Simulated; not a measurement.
Question: Valence configurations of neutral neptunium (all share [Rn]). Method: scalar-relativistic Kohn-Sham, PBE, spin-unpolarised, spherical densities, point nucleus; computed with a radial shooting solver on a logarithmic mesh with Libxc functionals. Order these by energy: 5f5 6d1 7s1; 5f3 6d2 7s2; 5f4 7s2 7p1; 5f2 6d3 7s2; 5f4 6d1 7s2; 5f4 6d2 7s1; 5f3.5 6d3 7p0.5; 5f4 6d3.

Answer: From the lowest, in eV above it: 5f4 6d1 7s2 0.000; 5f5 6d1 7s1 1.427; 5f4 7s2 7p1 1.559; 5f4 6d2 7s1 2.107; 5f3 6d2 7s2 3.244; 5f4 6d3 4.323; 5f3.5 6d3 7p0.5 5.778; 5f2 6d3 7s2 9.017. NIST lists [Rn] 5f4 6d1 7s2 as the ground configuration; this level of theory agrees among the configurations tried. The energies are those of spherical spin-averaged densities, not of single terms. No valid solution was reached for [Rn] 5f6 6d1; [Rn] 5f6 7s1.

Run times: 10 timed runs behind this (2 unconverged or failed) lasted 0.26 to 2.8 s of wall time each (median 0.28 s), on one thread (processor not recorded).
